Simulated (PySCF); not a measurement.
Al(F)2(OH)(OH2) (AlF₂H₃O₂), SMILES O.[OH][Al]([F])[F] (of its parts, which are bonded in the computed structure), neutral, multiplicity 1. Atoms are numbered in the order given.

```xyz
8

Al     0.1641    -0.1102    -0.1848
F      1.1310     1.2544    -0.0237
F      0.4540    -1.3508     0.9056
O     -0.4576    -0.5490    -1.7024
H     -0.3432    -0.0485    -2.5130
O     -1.2651     0.6485     0.9498
H     -1.3437     0.0545     1.7164
H     -0.9293     1.4982     1.2833
```

Geometry optimised at B3LYP-D3(BJ)/def2-SVP. Other conformers were not sampled.

Method: B3LYP/pcSseg-1 run with PySCF.

GIAO shieldings, no solvent; atoms listed in one row are averaged. δ = σ(ref) − σ: ¹⁹F against CFCl3 (σ = 161.7 ppm); ¹⁷O against H2O (σ = 333.8 ppm); ¹H against TMS (σ = 31.68 ppm), references at their B3LYP-D3(BJ)/def2-TZVP geometries, non-relativistic.

Q: Estimate the chemical shifts. (The exact figures need the calculation; the answer reports its results.)

A: 
| nucleus | atoms | count | δ (ppm) |
|---|---|---|---|
| ¹⁹F | F2 | 1 | -213.0 |
| ¹⁹F | F3 | 1 | -220.6 |
| ¹⁷O | O6 | 1 | 40.7 |
| ¹⁷O | O4 | 1 | 1.1 |
| ¹H | H7 | 1 | 3.72 |
| ¹H | H8 | 1 | 3.59 |
| ¹H | H5 | 1 | 1.34 |
